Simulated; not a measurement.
**Ligand exchange: B(CH3)(SiH3)2 + C2H9FSi2 → B(SiH3)3 + C3H9FSi**

Species: B(CH3)(SiH3)2, singlet; C2H9FSi2 `CC[SiH](F)[SiH3]`, singlet; B(SiH3)3, singlet; C3H9FSi `CC[SiH](C)F`, singlet. The partners trade CH3 for SiH3: B–CH3 and Si–SiH3 bonds give way to B–SiH3 and Si–CH3.

Shapes, held fixed at every level: PBE0-D4/def2-TZVP. Flexible molecules stand in one conformer, not always the lowest. Programs: an electronic-structure code. The zero-point and thermal change to 298 K, harmonic and unscaled (PBE0-D4/def2-TZVP), is +0.5 kJ/mol.

```tsv
level	kind	ΔH(298 K) (kJ/mol)	less CCSD(T)/CBS estimate
HF/def2-TZVPP	Hartree–Fock	-7.8	+1.2
B3LYP-D4/def2-TZVPP	global hybrid	-4.3	+4.7
BHLYP-D4/def2-TZVPP	global hybrid	-7.8	+1.2
B2PLYP/def2-TZVPP	double hybrid	-5.1	+3.9
MP2/def2-TZVPP	perturbation theory	-10.0	-1.0
CCSD/def2-SVP	coupled cluster or CI	-5.2	+3.8
CCSD(T)/def2-TZVPP	coupled cluster or CI	-8.9	+0.1
CCSD(T)/CBS estimate	coupled cluster or CI	-9.0	0.0
```

The highest level, CCSD(T)/CBS estimate, gives ΔH(298 K) = -9.0 kJ/mol; the levels span -10.0 to -4.3. The column of differences is taken from that level and isn't an error. No measured value is set beside it here. The CBS estimate extrapolates MP2 from def2-TZVPP and def2-QZVPP and adds CCSD(T) − MP2 in the triple-zeta set, cores frozen.

Timing: 24 of the runs behind this (inputs of 13 to 14 atoms) needed 1.2 s to 8 min of wall time each (median 5.8 s), on 2 to 4 threads of various AMD EPYC, Arm Neoverse and Intel Xeon processors, plus one NVIDIA H100 GPU for 5 of the runs. The hosts and some GPUs were shared with other jobs. The program was a development build.
